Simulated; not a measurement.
The numbers below are computed, except where a source is named.
Am III, 93 electrons, occupied as [Rn] 5f4.5 7p2.5 (fractional occupations, a model configuration). Level of theory: scalar-relativistic Kohn-Sham, LDA (Slater exchange, Perdew-Wang correlation), spin-unpolarised, spherical densities, finite nucleus; Fermi nuclear charge, rms radius 5.9048 fm (a radial shooting solver on a logarithmic mesh with Libxc functionals).

Normalised radial functions P(r) = r R(r), r in bohr:

```
   r/bohr * 5f (the largest magnitude, 0.96, reaches the edge; | marks zero)
 0.002606                             *
 0.003561                             *
 0.004904                             *
 0.006753                             *
 0.009226                             *
   0.0127                             *
   0.0175                             *
  0.02409                             *
  0.03292                             *
  0.04533                             |*
  0.06243                             | *
  0.08528                             |   *
   0.1174                             |       *
   0.1617                             |           *
   0.2227                             |             *
   0.3043                             |          *
    0.419                            *|
   0.5771            *                |
   0.7884  *                          |
    1.086  *                          |
    1.495         *                   |
    2.059                  *          |
    2.813                         *   |
    3.874                            *|
    5.335                             *
    7.288                             *
    10.04                             *
```

5f: eigenvalue -33.648 eV, 1 radial node at r = 0.408 bohr, <r> = 1.17 bohr, 90 % of the charge inside 1.83 bohr.

Time and hardware: the run behind this took 0.16 s of wall time on one thread of AMD EPYC 7R43. The host was shared with other jobs.
